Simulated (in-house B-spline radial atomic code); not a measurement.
Response and correlation of Og VII (Og6+)

Closed shell [Rn] 5f14 6d10 7s2. Computed with an all-electron radial atomic-structure program (B-spline basis): Dirac-Hartree-Fock, relativistic RPA (time-dependent Dirac-Hartree-Fock) for the response and second-order many-body perturbation theory for correlation, no-pair Dirac-Coulomb Hamiltonian, finite nucleus.

The configuration is carried over from the isoelectronic series.

Command:
```bash
python run_mb.py task.json out
```
Settings (nuclear radius in fm, box in bohr, cutoff in hartree):
```
basis_form          2
Z                   118
core_configuration  [Rn] 5f14 6d10 7s2
rms_radius          6.13519
mass_number         295
speed_of_light      137.036
box_radius          9.487
lmax                7
intervals           61
virtual_cutoff      348100.0
```

Cost of the run: 26 s on 1 thread of Intel(R) Xeon(R) 6975P-C, with other jobs on the host.

```
multipole (bohr³, bohr⁵, bohr⁷)  uncoupled  coupled RPA
                         dipole     6.7783       5.2503
                     quadrupole     7.2279            ?
                       octupole     37.073       45.534
```

Q: What is the coupled quadrupole polarisability?

A: 8.0203 atomic units, +11 % against the uncoupled value.

Q: Which subshells carry the dipole polarisability?

A: 7s1/2 57.4 %, 6d5/2 25.1 %, 6d3/2 17.5 %.

Q: What does the dipole shielding factor come to?

A: The dipole shielding factor is 0.923, against the exact N/Z = 112/118 = 0.949 of the non-relativistic theorem.

Dipole polarisability at imaginary frequency:

```tsv
u (Eh)	α(iu) (bohr³)
0	5.25
0.926	3.585
2.78	1.572
5.56	0.6774
9.26	0.3306
18.5	0.1109
37	0.03311
92.6	0.006092
```

Q: What dispersion coefficients follow for two such ions (the dispersion part alone)?

A: C6 = (3/π)∫α(iu)²du = 33.11 hartree·bohr⁶ and C8 = 309.7 hartree·bohr⁸.

Lowest J = 1 odd-parity excitations:

| energy (eV) | oscillator strength | leading channel | weight |
| --- | --- | --- | --- |
| 12.708 | 0.181 | 7s1/2 → p1/2 | 0.98 |
| 29.822 | 0.5 | 7s1/2 → p3/2 | 0.734 |
| 30.872 | 1.31 | 6d3/2 → p1/2 | 0.72 |
| 39.645 | 0.996 | 6d5/2 → p3/2 | 0.962 |
| 46.316 | 0.139 | 6d3/2 → p3/2 | 0.977 |
| 51.429 | 0.153 | 7s1/2 → p1/2 | 0.595 |
| 52.136 | 0.0145 | 6d5/2 → f5/2 | 0.533 |
| 55.978 | 1.29 | 6d5/2 → f7/2 | 0.551 |

For an outer ns² shell RPA puts the lowest triplet far too low, and second order misses the ns²-np² near-degeneracy.

Second-order correlation energy by the highest angular momentum of the excited pair (hartree): s -0.07435, p -0.4788, d -0.9751, f -2.107, g -3.092, h -1.054, i -0.4862, k -0.2439.

Q: What is the second-order correlation energy at the partial-wave limit?

A: The listed waves sum to -8.5108 hartree; extrapolating the increments as (l + 1/2)⁻⁴ gives -9.0093 hartree, -2.19 eV per electron.
